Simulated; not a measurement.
cis-Cr(phosphinine)2(CO)4 (C₁₄H₁₀CrO₄P₂). Charge 0, multiplicity 1. Geometry PBE-D4/def2-SVP, basis def2-TZVP.

```json
{"run": "A", "HOMO (eV)": "-6.20", "LUMO (eV)": "-1.85"}
{"run": "B", "HOMO (eV)": "-6.33", "LUMO (eV)": "-1.81"}
{"run": "C", "HOMO (eV)": "-5.43", "LUMO (eV)": "-2.50"}
{"run": "D", "HOMO (eV)": "-5.29", "LUMO (eV)": "-2.59"}
```

Single mean-field runs in def2-TZVP are fitted with def2-universal-jkfit. No other spin state of charge 0 was run.

Question: The runs used PBE, PBE0, r2SCAN, r2SCAN0. Estimate which is which.

Answer: A PBE0 (25 % exact exchange); B r2SCAN0 (25 % exact exchange); C r2SCAN (0 % exact exchange); D PBE (0 % exact exchange). Exact exchange lowers occupied and raises empty levels; among semilocal functionals meta-GGAs tend to open the gap a little, and such runs are hard to tell apart. The gap grows from 2.71 eV (PBE) to 4.52 eV (r2SCAN0). The restricted singlet is unstable towards broken spin symmetry in Hartree–Fock (as tested in another run); at PBE0-D4/def2-TZVP, r2SCAN0-D4/def2-TZVP, r2SCAN-D4/def2-TZVP, PBE-D4/def2-TZVP this wasn't settled.

Timing: 4 timed runs behind this (inputs of 31 atoms) needed 4.2 to 6 s of wall time each, on one NVIDIA H100 GPU, with 2 threads of AMD EPYC 7R13. For example: PBE0-D4/def2-TZVP single point, 4.2 s; r2SCAN0-D4/def2-TZVP single point, 6 s. This isn't a like-for-like benchmark. The hosts and some GPUs were shared with other jobs. The program was a development build.
